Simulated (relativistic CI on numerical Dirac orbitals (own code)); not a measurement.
# Line list: Forbidden lines, Fr XXX

Computed by Dirac-Coulomb-Breit CI, orbitals from a KLI potential per configuration, model QED (radiative potential, 1s self-energy scaled to tabulated hydrogen-like ionisation energies), unscaled Slater integrals (own radial code, finite nucleus).

CI space (outside the closed core [Ar] 3d10): 4s2.4p6.4d10.4f12, 4s2.4p6.4d10.4f11.5s, 4s2.4p6.4d9.4f13, 4s2.4p6.4d10.4f10.5s2, 4s2.4p6.4d10.4f11.5p, 4s2.4p6.4d10.4f10.5s.5p, 4s2.4p6.4d8.4f14, 4s2.4p5.4d10.4f13, 4s2.4p6.4d9.4f12.5s, 4s2.4p6.4d10.4f11.5f, 4s2.4p6.4d10.4f11.6s, 4s.4p6.4d10.4f13, 4s2.4p6.4d10.4f11.6p, 4s2.4p4.4d10.4f14, 4s2.4p5.4d9.4f14, 4p6.4d10.4f14. Levels of other configurations are missing.

| λ vac (nm) | Lower | Upper | Type | A (s⁻¹) | gf | Branching (%) |
| --- | --- | --- | --- | --- | --- | --- |
| 62.221 | 4s2.4p6.4d10.4f11.5s 5I°_8 [14] | 4s2.4p6.4d10.4f11.5s 3L°_8 [58] | M1 | 2.81e+01 | 2.78e-08 | n/a |
| 64.705 | 4s2.4p6.4d10.4f11.5s 5I°_8 [14] | 4s2.4p6.4d10.4f11.5s 3L°_9 [50] | M1 | 1.87e+02 | 2.22e-07 | n/a |
| 68.947 | 4s2.4p6.4d10.4f11.5s 3I°_7 [15] | 4s2.4p6.4d10.4f11.5s 3L°_8 [58] | M1 | 1.91e+02 | 2.32e-07 | n/a |
| 78.735 | 4s2.4p6.4d10.4f12 3H_6 [1] | 4s2.4p6.4d10.4f12 1I_6 [9] | M1 | 2.02e+03 | 2.45e-06 | 90.2 |
| 82.588 | 4s2.4p6.4d10.4f12 3P_1 [11] | 4s2.4p6.4d10.4f12 1S_0 [13] | M1 | 2.40e+04 | 2.45e-06 | 99.5 |
| 88.683 | 4s2.4p6.4d10.4f11.5s 5I°_8 [14] | 4s2.4p6.4d10.4f11.5s 3K°_8 [34] | M1 | 4.71e+03 | 9.44e-06 | 94.5 |
| 96.292 | 4s2.4p6.4d10.4f11.5s 5G°_5 [38] | 4s2.4p6.4d10.4f11.5s 3F°_4 [77] | M1 | 8.94e+03 | 1.12e-05 | 3.0 |
| 96.361 | 4s2.4p6.4d10.4f11.5s 3K°_8 [34] | 4s2.4p6.4d10.4f11.5s 1L°_8 [73] | M1 | 3.92e+03 | 9.27e-06 | 57.5 |
| 107.10 | 4s2.4p6.4d10.4f12 3F_3 [6] | 4s2.4p6.4d10.4f12 1D_2 [12] | M1 | 6.92e+03 | 5.95e-06 | 69.3 |
| 113.02 | 4s2.4p6.4d10.4f12 1D_2 [3] | 4s2.4p6.4d10.4f12 3P_1 [11] | M1 | 2.57e+03 | 1.48e-06 | 83.5 |
| 137.41 | 4s2.4p6.4d10.4f11.5s 3I°_7 [45] | 4s2.4p6.4d10.4f11.5s 1L°_8 [73] | M1 | 3.95e+02 | 1.90e-06 | 5.8 |
| 141.57 | 4s2.4p6.4d10.4f12 3H_5 [4] | 4s2.4p6.4d10.4f12 3H_4 [10] | M1 | 7.21e+03 | 1.95e-05 | 80.1 |
| 150.02 | 4s2.4p6.4d10.4f12 3H_5 [4] | 4s2.4p6.4d10.4f12 1I_6 [9] | M1 | 2.19e+02 | 9.63e-07 | 9.8 |
| 153.49 | 4s2.4p6.4d10.4f12 3F_4 [2] | 4s2.4p6.4d10.4f12 3F_3 [6] | M1 | 4.29e+03 | 1.06e-05 | 95.9 |
| 157.94 | 4s2.4p6.4d10.4f11.5s 5I°_8 [14] | 4s2.4p6.4d10.4f11.5s 5I°_7 [21] | M1 | 6.63e+03 | 3.72e-05 | 3.4 |
| 158.44 | 4s2.4p6.4d10.4f12 1D_2 [3] | 4s2.4p6.4d10.4f12 3P_2 [8] | M1 | 3.14e+03 | 5.91e-06 | 82.1 |
| 161.31 | 4s2.4p6.4d10.4f11.5s 3L°_9 [50] | 4s2.4p6.4d10.4f11.5s 1L°_8 [73] | M1 | 2.33e+03 | 1.54e-05 | 34.2 |
| 162.98 | 4s2.4p6.4d10.4f12 3F_4 [2] | 4s2.4p6.4d10.4f12 3F_4 [5] | M1 | 2.40e+03 | 8.59e-06 | 99.1 |
| 165.70 | 4s2.4p6.4d10.4f12 3H_6 [1] | 4s2.4p6.4d10.4f12 3H_5 [4] | M1 | 5.62e+03 | 2.55e-05 | 97.6 |
| 172.30 | 4s2.4p6.4d10.4f12 3F_4 [5] | 4s2.4p6.4d10.4f12 3H_4 [10] | M1 | 1.58e+03 | 6.32e-06 | 17.5 |
| 172.32 | 4s2.4p6.4d10.4f12 3P_2 [8] | 4s2.4p6.4d10.4f12 1D_2 [12] | M1 | 2.89e+03 | 6.43e-06 | 28.9 |
| 188.80 | 4s2.4p6.4d10.4f11.5s 3I°_7 [15] | 4s2.4p6.4d10.4f11.5s 5I°_6 [23] | M1 | 5.77e+03 | 4.01e-05 | 3.4 |
| 202.24 | 4s2.4p6.4d10.4f11.5s 5I°_7 [21] | 4s2.4p6.4d10.4f11.5s 3K°_8 [34] | M1 | 2.69e+02 | 2.81e-06 | 5.4 |
| 205.09 | 4s2.4p6.4d10.4f12 3F_4 [2] | 4s2.4p6.4d10.4f12 3H_5 [4] | M1 | 1.36e+02 | 9.45e-07 | 2.4 |
| 237.00 | 4s2.4p6.4d10.4f11.5s 3K°_7 [37] | 4s2.4p6.4d10.4f11.5s 3L°_8 [58] | M1 | 1.20e+02 | 1.72e-06 | n/a |
| 239.32 | 4s2.4p6.4d10.4f11.5s 3K°_8 [34] | 4s2.4p6.4d10.4f11.5s 3L°_9 [50] | M1 | 1.59e+02 | 2.60e-06 | n/a |
| 283.01 | 4s2.4p6.4d10.4f12 3F_3 [6] | 4s2.4p6.4d10.4f12 3P_2 [8] | M1 | 6.82e+02 | 4.10e-06 | 17.8 |
| 354.35 | 4s2.4p6.4d10.4f12 3P_0 [7] | 4s2.4p6.4d10.4f12 3P_1 [11] | M1 | 3.01e+02 | 1.70e-06 | 9.8 |
| 359.96 | 4s2.4p6.4d10.4f12 1D_2 [3] | 4s2.4p6.4d10.4f12 3F_3 [6] | M1 | 1.82e+02 | 2.48e-06 | 4.1 |
| 394.29 | 4s2.4p6.4d10.4f12 3P_2 [8] | 4s2.4p6.4d10.4f12 3P_1 [11] | M1 | 2.05e+02 | 1.43e-06 | 6.7 |

Terms are leading LS components. Brackets give the number of a level in order of energy, since labels repeat. The list gives strong lines, with weight on those to low levels, among the lowest 200 of 2771 levels, so that lines to higher ones, which can be the strongest, are missing. Levels whose partners in the same complex of configurations lie outside the list can be far off, and so can their lines. Rates are taken at the computed energies, electric ones in the length gauge.

At this charge energies of transitions that change n are usually good to better than 1 %, and those within a shell (Δn = 0) to a few per cent. Terms inside the open d or f shell come out 10 to 20 % too wide with unscaled integrals.

LS names give the leading component of a level, which can be under half, so a name can repeat, a term be missing and a line seem to break the LS rules.

Timing: the run behind this took 2.6 s of wall time on one thread (processor not recorded).
